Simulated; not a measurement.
Pm+, configuration [Kr] 4d10 4f5 5s2 5p5.75 6s1 5d0.25 (fractional occupations, a model configuration).

Method: scalar-relativistic Kohn-Sham, PBE, spin-polarised, spherical densities, point nucleus; open shells are filled with parallel spins first (spin-orbit coupling, left out, can overturn this in heavy ions); computed with a radial shooting solver on a logarithmic mesh with Libxc functionals.

Energy parts (eV):
| part | energy |
|---|---|
| total | -272667.09 |
| kinetic | 290846.97 |
| electron-nucleus | -662649.99 |
| Hartree | 105358.38 |
| exchange-correlation | -6222.44 |

Orbitals (lengths in bohr, moments of r in powers of bohr; r(90%) holds 90 % of the orbital's charge):
orbital,occ.,eigenvalue (eV),<r^4>,<1/r>,r(90%)
1s up,1,-45030.64,1.417e-06,67.43,0.0419
1s down,1,-45030.62,1.417e-06,67.43,0.0419
2s up,1,-7326.356,0.0002295,15.59,0.153
2s down,1,-7326.320,0.0002295,15.59,0.153
2p up,3,-6542.924,0.0001696,14.67,0.142
2p down,3,-6542.891,0.0001696,14.67,0.142
3s up,1,-1602.863,0.009092,5.694,0.382
3s down,1,-1601.407,0.009067,5.698,0.382
3p up,3,-1356.901,0.009509,5.373,0.387
3p down,3,-1355.451,0.009478,5.377,0.387
3d up,5,-1019.797,0.007729,5.099,0.369
3d down,5,-1018.673,0.007692,5.103,0.368
4s up,1,-325.1592,0.2292,2.386,0.852
4s down,1,-321.3513,0.2289,2.386,0.851
4p up,3,-244.4963,0.3013,2.196,0.914
4p down,3,-240.6704,0.3010,2.197,0.913
4d up,5,-130.6102,0.4948,1.923,1.04
4d down,5,-126.7551,0.4969,1.923,1.04
4f up,5,-9.9170,6.682,1.319,1.80
4f down,0,-6.4476,10.39,1.280,1.96
5s up,1,-49.4398,7.900,0.9238,2.06
5s down,1,-46.7657,8.287,0.9110,2.09
5p up,3,-29.9923,15.84,0.7791,2.46
5p down,2.75,-27.7892,16.86,0.7651,2.50
5d up,0.25,-8.0653,151.1,0.4716,4.34
5d down,0,-6.5831,158.7,0.4610,4.38
6s up,1,-8.8831,418.0,0.3252,5.59
6p up,0,-5.6659,1078,0.2556,7.11

The highest occupied level is 5d up at -8.065 eV. Spin moment in Bohr magnetons: 6.5. Summed over all electrons, <r^2> = 59.83 bohr^2, which gives a Langevin (diamagnetic) susceptibility term of -47.4 x 10^-6 cm^3/mol. The density falls to 0.001 e/bohr^3 at r = 4.59 bohr.

Run on one thread of a shared host, so times are rough (Arm Neoverse N1): 0.4 s of CPU time, 0.4 s wall, 14 iterations on 2686 mesh points.
